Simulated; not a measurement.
Molecule: ZrO$_{3}$, charge 0, multiplicity 1. 
Structure (B3LYP-D3(BJ)/def2-TZVP minimum search):
SMILES: [O]=[Zr]1[O][O]1
```xyz
4

Zr     0.0277    -0.2201     0.3424
O     -0.0581    -1.6591    -0.6711
O      0.7036     1.3783    -0.5815
O     -0.7841     1.3810    -0.4594
```

Quantity: vertical electron affinity (to the doublet state of charge -1; a negative value means that the extra electron is unbound and the number depends on the basis; each state is the SCF solution reached for its spin; for the singlet T1 is 0.030), in eV. Correlated levels leave the core frozen; radicals and triplets are spin-unrestricted; no spin-orbit term is included. Frozen are the shells of the preceding noble gas and the d and f shells that filled before the atom's block. In def2 rows, elements after Kr have scalar-relativistic effective core potentials. Rows without aug- sets lack part of the diffuse shells that anions need, so they hang on the basis. CBS marks a two-point X^-3 extrapolation of the correlation energy; Hartree-Fock from the larger set. [CCSD(T)-MP2]/basis is that difference in the basis named.

```
level                                                          program  vertical electron affinity (eV)
-------------------------------------------------------------  -------  -------------------------------
HF/def2-TZVPPD                                                 unnamed                                ?
wB97X-V/def2-TZVPD                                             unnamed                             1.63
wB97X/def2-TZVPD                                               unnamed                                ?
B2PLYP/def2-TZVPD                                              unnamed                             1.51
MP2/def2-SVPD                                                  unnamed                             1.42
MP2/def2-TZVPPD                                                unnamed                             1.42
SCS-MP2/def2-SVPD                                              unnamed                             1.43
SCS-MP2/def2-TZVPPD                                            unnamed                             1.43
CCSD/def2-SVPD                                                 unnamed                                ?
CCSD/def2-TZVPPD                                               unnamed                                ?
CCSD(T)/def2-SVPD                                              unnamed                             1.59
CCSD(T)/def2-TZVPPD                                            unnamed                             1.59
RI-MP2/CBS(def2-TZVPPD,def2-QZVPPD)+[CCSD(T)-MP2]/def2-SVPD    unnamed                             1.63
RI-MP2/CBS(def2-TZVPPD,def2-QZVPPD)+[CCSD(T)-MP2]/def2-TZVPPD  unnamed                             1.63
```

Question: Some entries are withheld; supply them.

Answer: 
- HF/def2-TZVPPD, vertical electron affinity (eV): 1.72
- wB97X/def2-TZVPD, vertical electron affinity (eV): 1.56
- CCSD/def2-SVPD, vertical electron affinity (eV): 1.65
- CCSD/def2-TZVPPD, vertical electron affinity (eV): 1.66
